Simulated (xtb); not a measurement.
xtb input (GFN2-xTB):

```bash
xtb mol.xyz --gfn 2 --ohess tight --chrg 0 --uhf 1
```
mol.xyz:
```
17

C     -1.76452530    -0.19900686    -0.80394157
C     -2.33700804     1.12830430    -0.15889181
C     -0.59514060    -0.78319206    -0.00755646
C      0.61260066     0.19844331     0.06859584
C      1.73218771    -0.50186017     0.74090209
C      2.97321001    -0.73103491     0.16001526
H     -1.44734644     0.11170173    -1.80751904
H     -2.70002418     0.88955994     0.93503998
H     -1.66197576     1.89526870    -0.16856974
H     -3.22774242     1.42471479    -0.70768372
H     -0.92674072    -0.98256961     1.03721016
H     -0.31738998    -1.67024055    -0.45456724
H      0.85316600     0.55119924    -0.94925242
H      0.32692081     1.06363954     0.59216403
H      1.63776552    -0.75720394     1.76450204
H      3.09462153    -0.41865954    -0.90586900
H      3.72369850    -1.21486804     0.67985015
```

Output:

```
           -------------------------------------------------
          |                Calculation Setup                |
           -------------------------------------------------

           -------------------------------------------------
          |                 G F N 2 - x T B                 |
           -------------------------------------------------

        Reference                      10.1021/acs.jctc.8b01176
      * Hamiltonian:
        H0-scaling (s, p, d)           1.850000    2.230000    2.230000
        zeta-weighting                 0.500000
      * Dispersion:
        s8                             2.700000
        a1                             0.520000
        a2                             5.000000
        s9                             5.000000
      * Repulsion:
        kExp                           1.500000    1.000000
        rExp                           1.000000
      * Coulomb:
        alpha                          2.000000
        third order                    shell-resolved
        anisotropic                    true
        a3                             3.000000
        a5                             4.000000
        cn-shift                       1.200000
        cn-exp                         4.000000
        max-rad                        5.000000

          ...................................................
          :                      SETUP                      :
          :.................................................:
          :  # basis functions                  35          :
          :  # atomic orbitals                  35          :
          :  # shells                           23          :
          :  # electrons                        35          :
          :  max. iterations                   250          :
          :  Hamiltonian                  GFN2-xTB          :
          :  restarted?                      false          :
          :  GBSA solvation                  false          :
          :  PC potential                    false          :
          :  electronic temp.          300.0000000     K    :
          :  accuracy                    1.0000000          :
          :  -> integral cutoff          0.2500000E+02      :
          :  -> integral neglect         0.1000000E-07      :
          :  -> SCF convergence          0.1000000E-05 Eh   :
          :  -> wf. convergence          0.1000000E-03 e    :
          :  Broyden damping             0.4000000          :
          :  net charge                          0          :
          :  unpaired electrons                  1          :
          ...................................................

 iter      E             dE          RMSdq      gap      omega  full diag
   1    -18.5670493 -0.185670E+02  0.343E+00    3.06       0.0  T
   2    -18.5967377 -0.296884E-01  0.202E+00    2.85       1.0  T
   3    -18.5866717  0.100661E-01  0.121E+00    2.80       1.0  T
   4    -18.5979405 -0.112688E-01  0.579E-01    2.78       1.0  T
   5    -18.6010297 -0.308917E-02  0.787E-02    2.74       1.0  T
   6    -18.6010646 -0.349544E-04  0.451E-02    2.78       1.0  T
[...]
           -------------------------------------------------
          |               Frequency Printout                |
           -------------------------------------------------
 projected vibrational frequencies (cm⁻¹)
Molecule has no symmetry elements
It seems to be the C1 point group
eigval :       -0.00    -0.00    -0.00    -0.00     0.00     0.00
eigval :       48.17    68.55    75.59    91.43   238.56   313.93
eigval :      415.15   433.56   499.45   633.18   806.38   888.15
eigval :      930.82   944.31   960.27   978.46   992.00  1019.54
eigval :     1053.59  1159.14  1178.92  1201.51  1240.90  1259.78
eigval :     1291.21  1305.97  1347.43  1396.93  1414.57  1466.12
eigval :     1477.00  1478.71  1484.71  1708.09  2868.33  2951.25
eigval :     2957.78  2970.38  2985.42  2991.54  3017.16  3049.67
eigval :     3097.13  3099.02  3122.79
 reduced masses (amu)
   1:  9.94   2:  9.35   3: 10.19   4: 10.51   5:  9.46   6:  8.42   7:  7.46   8:  7.52
   9:  3.84  10:  7.41  11:  6.67  12:  7.27  13:  6.12  14:  7.60  15:  6.24  16:  5.70
  17:  2.77  18:  4.18  19:  4.65  20:  6.99  21:  7.35  22:  7.61  23:  4.39  24:  1.96
  25:  4.94  26:  7.55  27:  5.83  28:  5.42  29:  3.14  30:  2.55  31:  2.92  32:  3.09
  33:  6.64  34:  3.07  35:  2.28  36:  1.83  37:  2.20  38:  2.27  39:  1.72  40: 11.16
  41:  1.75  42:  1.84  43:  1.58  44:  1.83  45:  1.61  46:  1.67  47:  1.72  48:  1.82
  49:  1.55  50:  1.80  51:  2.08
 IR intensities (km·mol⁻¹)
   1:  0.04   2:  0.07   3:  0.00   4:  0.01   5:  0.06   6:  0.11   7:  0.07   8:  0.06
   9:  0.86  10:  0.32  11:  0.05  12:  0.36  13:  1.40  14:  0.72  15: 25.02  16:  6.06
  17:  4.56  18: 15.11  19:  0.11  20:  7.75  21:  1.39  22:  2.49  23:  1.78  24: 12.21
  25:  5.42  26:  2.44  27:  1.92  28:  9.10  29:  0.53  30:  0.27  31:  0.11  32:  0.98
  33: 31.31  34:  5.31  35:  4.85  36:  2.91  37:  0.71  38:  0.21  39:  3.28  40: 27.16
  41: 33.60  42: 22.32  43:  8.73  44: 71.22  45: 37.40  46: 35.10  47: 31.10  48: 46.39
  49: 12.40  50: 67.87  51: 60.35
 Raman intensities (Ä⁴*amu⁻¹)
   1:  0.00   2:  0.00   3:  0.00   4:  0.00   5:  0.00   6:  0.00   7:  0.00   8:  0.00
   9:  0.00  10:  0.00  11:  0.00  12:  0.00  13:  0.00  14:  0.00  15:  0.00  16:  0.00
  17:  0.00  18:  0.00  19:  0.00  20:  0.00  21:  0.00  22:  0.00  23:  0.00  24:  0.00
  25:  0.00  26:  0.00  27:  0.00  28:  0.00  29:  0.00  30:  0.00  31:  0.00  32:  0.00
  33:  0.00  34:  0.00  35:  0.00  36:  0.00  37:  0.00  38:  0.00  39:  0.00  40:  0.00
  41:  0.00  42:  0.00  43:  0.00  44:  0.00  45:  0.00  46:  0.00  47:  0.00  48:  0.00
  49:  0.00  50:  0.00  51:  0.00
 output can be read by thermo (or use thermo option).
 writing <g98.out> molden fake output.
 recommended (thermochemical) frequency scaling factor: 1.0
           -------------------------------------------------
          |             Thermodynamic Functions             |
           -------------------------------------------------

c1  symmetry found (for desy threshold:  0.10E+00) used in thermo

          ...................................................
          :                      SETUP                      :
          :.................................................:
          :  # frequencies                          45      :
          :  # imaginary freq.                       0      :
          :  linear?                             false      :
          :  only rotor calc.                    false      :
          :  symmetry                               c1      :
          :  rotational number                       1      :
          :  scaling factor                  1.0000000      :
          :  rotor cutoff                   50.0000000 cm⁻¹ :
          :  imag. cutoff                  -20.0000000 cm⁻¹ :
          :.................................................:

    mode    ω/cm⁻¹     T·S(HO)/kcal·mol⁻¹    T·S(FR)/kcal·mol⁻¹   T·S(vib)
   ------------------------------------------------------------------------
       1     48.17    -1.45824 ( 46.29%)    -1.06717 ( 53.71%)    -1.24818
       2     68.55    -1.25058 ( 77.94%)    -0.96278 ( 22.06%)    -1.18710
       3     75.59    -1.19325 ( 83.93%)    -0.93385 ( 16.07%)    -1.15157
       4     91.43    -1.08207 ( 91.79%)    -0.87755 (  8.21%)    -1.06528
       5    238.56    -0.54071 ( 99.81%)    -0.59356 (  0.19%)    -0.54081
Note: The following floating-point exceptions are signalling: IEEE_UNDERFLOW_FLAG IEEE_DENORMAL
normal termination of xtb
   ------------------------------------------------------------------------

   temp. (K)  partition function   enthalpy   heat capacity  entropy
                                   cal/mol     cal/K/mol   cal/K/mol   J/K/mol
 298.15  VIB   506.                 3500.712     21.310     23.002
         ROT  0.176E+06              888.752      2.981     26.988
         INT  0.892E+08             4389.465     24.291     49.990
         TR   0.734E+27             1481.254      4.968     39.150
         TOT                        5870.7185    29.2593    89.1400   372.9618

       T/K    H(0)-H(T)+PV         H(T)/Eh          T*S/Eh         G(T)/Eh
   ------------------------------------------------------------------------
    298.15    0.935559E-02    0.157237E+00    0.423533E-01    0.114884E+00
   ------------------------------------------------------------------------

         :::::::::::::::::::::::::::::::::::::::::::::::::::::
         ::                  THERMODYNAMIC                  ::
         :::::::::::::::::::::::::::::::::::::::::::::::::::::
         :: total free energy         -18.228628034896 Eh   ::
         ::.................................................::
         :: total energy              -18.343511991743 Eh   ::
         :: zero point energy           0.147881662466 Eh   ::
         :: G(RRHO) w/o ZPVE           -0.032997705620 Eh   ::
         :: G(RRHO) contrib.            0.114883956847 Eh   ::
         :::::::::::::::::::::::::::::::::::::::::::::::::::::

optimized geometry written to: xtbopt.xyz

           -------------------------------------------------
          | TOTAL ENERGY              -18.343511991743 Eh   |
          | TOTAL ENTHALPY            -18.186274743845 Eh   |
          | TOTAL FREE ENERGY         -18.228628034896 Eh   |
          | GRADIENT NORM               0.000150541521 Eh/α |
          | HOMO-LUMO GAP               2.559657271873 eV   |
           -------------------------------------------------

------------------------------------------------------------------------
------------------------------------------------------------------------
 total:
 SCF:
 ANC optimizer:
 analytical hessian:
```
